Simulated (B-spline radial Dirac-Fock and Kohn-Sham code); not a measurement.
How the binding energies of Mt³³⁺ add up

System: the Mt³³⁺ ion in the configuration [Xe] 4f14 5d8 (predicted ground configuration); nuclear rms radius 6.0196 fm (A = 277).

Method: relaxed Dirac-Fock hole states (ΔSCF) with Breit and QED corrections and a finite nucleus. Computed with a B-spline atomic structure program. Electron correlation is not included. Energies are counted from the vacuum level. Subshells whose hole state is unreliable or did not converge are left out.

All terms are in eV, carry their sign (relaxation lowers the binding energy) and add up to the binding energy; ⟨r⟩ is the mean radius of the orbital in the initial state.

```
subshell  −ε (Koopmans)  relaxation    Gaunt  retardation      QED  binding energy  ⟨r⟩ (bohr)
      1s       179812.4     -109.25  -984.16        95.35  -477.08        178337.2       0.010
      2s        37077.3      -58.22  -134.23        11.43   -89.18         36807.1       0.042
   2p1/2        36027.1      -65.91  -221.36        16.78   -16.55         35740.1       0.033
   2p3/2        26725.3      -54.83  -123.80        32.70   -13.23         26566.2       0.046
      3s        10691.3      -27.97   -29.43         2.78   -20.34         10616.4       0.112
   3p1/2        10197.4      -30.11   -46.81         2.75    -4.34         10118.9       0.104
   3p3/2         7942.7      -24.46   -25.72         7.11    -3.91          7895.7       0.127
      4s         3747.9       -8.99    -8.02         0.80    -5.78          3725.9       0.240
   4p1/2         3510.3       -9.39   -12.56         0.73    -1.10          3488.0       0.235
   4p3/2         2861.5       -6.95    -6.38         1.94    -1.05          2849.1       0.276
   4f5/2         1902.8       -8.28    -1.00        -0.03     0.41          1893.9       0.257
   4f7/2         1871.1       -7.93    -0.31        -0.01     0.30          1863.2       0.262
      5s         1628.4       -1.57    -2.55         0.26    -1.80               ?       0.465
   5p1/2         1517.6       -1.59    -3.80         0.22    -0.32          1512.1       0.471
   5p3/2         1315.6       -1.09    -1.94         0.63    -0.32          1312.9       0.535
      5d         1128.5       -0.98    -0.96         0.15     0.07          1126.7       0.569
```

Question: Which binding energy belongs in the row of 5s?

Answer: 1622.7 eV, the sum of the terms in that row (to rounding).

For the deepest level, K (1s), the Breit terms make up -0.498 % of the binding energy, QED -0.268 % and orbital relaxation -0.061 %.

Going to the tabulated ground configuration of the next ion removes an electron from O4,5 (5d), computed at 1126.7 eV. NIST lists 1112 ± 5 eV as the ionisation energy of this species (theoretical), -14.75 eV from the computed value. Where a p, d or f shell is open in either ion the computed value averages over both j values and all terms, while the table refers to the lowest levels; that difference holds spin-orbit splitting (largest in heavy or highly charged ions), term energies where several electrons share open shells, and correlation, and it can reach 10 % or more.
